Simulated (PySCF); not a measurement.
Ligands exchanged one at a time, Si Br-C2H5. Gas-phase values, no solvent. One relaxed conformer stands for each flexible species; it need not be the lowest. Strings in code marks are SMILES. All members: neutral, multiplicity 1. Level: B3LYP-D3(BJ)/def2-TZVP // B3LYP-D3(BJ)/def2-SVP (PySCF), beside PBE-D3(BJ)/def2-TZVP // B3LYP-D3(BJ)/def2-SVP (PySCF) at the same geometries. B3LYP has the VWN-RPA correlation part, as in Gaussian.  Orbital energies are measured against the vacuum level.

```tsv
species	HOMO, PBE (eV)	HOMO, B3LYP-D3(BJ) (eV)
`Br[Si](Br)(Br)Br`	-7.42	-8.43
`CC[Si](Br)(Br)Br` (C–C–Si–Br torsion 60°)	-7.10	-8.10
`CC[Si](Br)(Br)CC` (C–C–Si–Br torsion 64°, Br–Si–C–C torsion -178°)	-6.76	withheld
`CC[Si](Br)(CC)CC`	-6.45	-7.48
`CC[Si](CC)(CC)CC`	-6.39	-7.47
```

Problem. Fit y = a + b·x, y being the HOMO at the first level, to the 4 complete rows by least squares, with x = the PBE value in eV. Give a, b and the rms residual, and predict the withheld value.

Solution. Means of the 4 rows: x̄ = -6.84, ȳ = -7.87 eV. Σ(x − x̄)² = 0.7586 and Σ(x − x̄)(y − ȳ) = 0.7167, so b = 0.945 and a = ȳ − b·x̄ = -1.406 eV. The rms residual is 0.019 eV. At x = -6.76 the line gives -7.79 eV. The run for `CC[Si](Br)(Br)CC` (C–C–Si–Br torsion 64°, Br–Si–C–C torsion -178°) gave -7.79 eV, so the line is off by 0.00 eV, within twice the rms residual.

Codes: PySCF.
